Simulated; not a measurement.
## Relative stability

The two ends of one reaction step of CH$_{7}$NO$_{2}$Si, closed shell (PBE0-D4/def2-TZVP).

A:

```
12
angstrom
Si -0.3093 0.0938 -0.2363
N 1.4147 0.3670 0.6474
C -1.1341 -1.3679 0.0660
H 2.0473 -0.3761 0.3695
O -0.8533 1.5044 0.4406
O 0.4283 0.3388 -1.6992
H 1.8300 1.2647 0.4090
H 1.2799 0.3194 1.6520
H -1.8298 -1.4785 0.8898
H -0.9770 -2.2548 -0.5371
H -1.8093 1.5777 0.4366
H -0.0874 0.0114 -2.4383
```

B:

Si1  (-0.061, 0.308, -0.135)
N2  (1.255, 0.979, 0.718)
C3  (-0.457, -1.481, 0.166)
H4  (0.390, -2.118, -0.096)
O5  (-1.441, 1.094, 0.295)
O6  (0.384, 0.553, -1.703)
H7  (2.183, 0.949, 0.332)
H8  (1.260, 1.050, 1.720)
H9  (-0.694, -1.649, 1.219)
H10  (-1.324, -1.803, -0.418)
H11  (-1.391, 2.051, 0.272)
H12  (-0.103, 0.067, -2.369)
(Å)

Computed with an electronic-structure code (basis: def2-TZVPP); correlated methods freeze the cores. B3LYP uses VWN-RPA correlation.

Problem. Which structure is lower at CCSD(T), and by how much? (To be estimated.)

Solution. By the calculation: B, by 2.343 eV (electronic energy, against the other). By their contacts, A is CH₇NO₂Si ([CH2][Si]([NH3])([OH])[OH]) and B is CH₇NO₂Si ([CH3][Si]([NH2])([OH])[OH]).

All methods give the same order:

| method | E(B) − E(A) (eV) |
| --- | --- |
| SPW92 | -2.156 |
| PBE-D4 | -2.203 |
| BLYP-D4 | -2.244 |
| r2SCAN-D4 | -2.318 |
| B97M-V | -2.320 |
| PBE0-D4 | -2.314 |
| B3LYP-D4 | -2.336 |
| r2SCAN0-D4 | -2.379 |
| BHLYP-D4 | -2.452 |
| CAM-B3LYP-D4 | -2.395 |
| wB97X-V | -2.400 |
| wB97M-V | -2.331 |
| B2PLYP | -2.356 |
| PBE-QIDH | -2.382 |
| RPA on PBE | -2.331 |
| HF | -2.594 |
| MP2 | -2.346 |
| CCSD | -2.394 |
| CCSD(T) | -2.343 |

T1 diagnostic: at most 0.011.

Labels in which every atom is bracketed show which atoms are joined, not bond orders.

For scale, one of the runs: CCSD(T)/def2-TZVPP, 264 basis functions, launched by `dft run in.yaml --threads 8 --pin off --events-out ev --progress --plain --max-ram 19148MiB`. The run took 2 min on 8 CPU threads of an Arm Neoverse V1 (shared host), with 6.7 GiB of host memory at its peak.
